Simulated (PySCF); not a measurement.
Isomers of C7H6O3, one conformer each; single-point electronic energies without zero-point terms and without any empirical dispersion term.

Level: wB97X-D/def2-SVPD in PySCF, non-relativistic, each on one gas-phase PBE0-D3(BJ)/def2-SVP geometry that isn't relaxed in the solvent. The solvent is an IEF-PCM continuum (Bondi radii, 1.10 Å for H, scaled by 1.2). Only the electrostatic response of the medium enters.

```tsv
isomer	relative energy, gas (kcal/mol)	dipole (D)
`O=COc1ccc(O)cc1`	0.0	0.97
`COC1=CC(=O)C=CC1=O`	32.7	2.53
```

Q: How do the relative energies look in chloroform (ε = 4.711)?

A: 
```csv
isomer,"relative energy, solvent (kcal/mol)",E(solvent) − E(gas) (kcal/mol),dipole in solvent (D)
`O=COc1ccc(O)cc1`,0.0,-6.1,1.15
`COC1=CC(=O)C=CC1=O`,33.3,-5.5,3.23
```

The order is unchanged. Conformers: `[O:1]=[CH:2][O:3][c:4]1[cH:5][cH:6][c:7]([OH:8])[cH:9][cH:10]1` with O1–C2–O3–C4 0°, C2–O3–C4–C5 -2°, C6–C7–O8–H 1°; `[CH3:1][O:2][C:3]1=[CH:4][C:5](=[O:6])[CH:7]=[CH:8][C:9]1=[O:10]` with C1–O2–C3–C4 179°. `O=COc1ccc(O)cc1` gains most from the continuum, while `COC1=CC(=O)C=CC1=O` has the largest gas-phase dipole. The gains span 0.6 kcal/mol, the gas-phase energies 32.7 kcal/mol.

Cost: 4 timed runs behind this (TDDFT wB97X-D/def2-SVPD; inputs of 16 atoms) took 61 s to 6.5 min of wall time each, on one thread of Arm Neoverse V1 (where recorded). Some hosts were shared, so the times are rough.
